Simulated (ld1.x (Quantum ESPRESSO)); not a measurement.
**Sr (Z = 38): TM pseudisation with PW91, fully relativistic reference atom.**

Sr (Z = 38), norm-conserving Troullier–Martins (Kleinman–Bylander form), made with ld1.x (Quantum ESPRESSO) 7.5 (PW91, fully relativistic). Core [Ar] 3d10, reference 4s2 4p6 4d0 5s1.5 5p0 (charge +0.5). Waves: 4s (bound): rc 1.85 bohr; 4p (bound): rc 2.30 bohr; 4d (bound, empty): rc 2.95 bohr. Local part: all-electron potential smoothed inside 1.65 bohr (lloc = -1). Core correction: none.

Open shells are filled in proportion to 2j + 1 (rel_dist='average').

Occupied shells without a wave of their own: 5s. They enter only through the test configuration that unscreens the potential.

All-electron outer shells of the reference configuration (PW91, scalar-relativistic, ld1.x):

| shell | level (eV) | outermost node (bohr) | outermost maximum (bohr) |
| --- | --- | --- | --- |
| 3d | -131.18 | – | 0.38 |
| 4s | -43.97 | 0.59 | 1.19 |
| 4p | -25.86 | 0.61 | 1.33 |
| 5s | -5.90 | 1.64 | 3.58 |
| 4d | -3.93 | 0.65 | 2.06 |
| 5p | -3.30 | 1.94 | 4.54 |

What the tests gave:

| Quantity | Value |
| --- | --- |
| Cutoffs needed | 35 Ry and 50 Ry (the cutoffs (Ry, on a coarse ladder) from which the occupation-weighted sum of valence levels, in a spherical-Bessel basis at the reference potential, stays within 10 and 1 mRy of its value at 400 Ry) |
| Ghost test | no extra level below or beside the all-electron valence levels (s, p1/2, p3/2, d3/2, d5/2, f tested) (spherical-Bessel basis up to 400 Ry, 20 bohr box) |
| Largest excitation error | -428 meV (all-electron minus pseudo) for 4s2 4p6 4d0 5s0 5p0, out of 7 test configurations |

Generation and tests took about 5.8 s on one core of a shared server CPU.
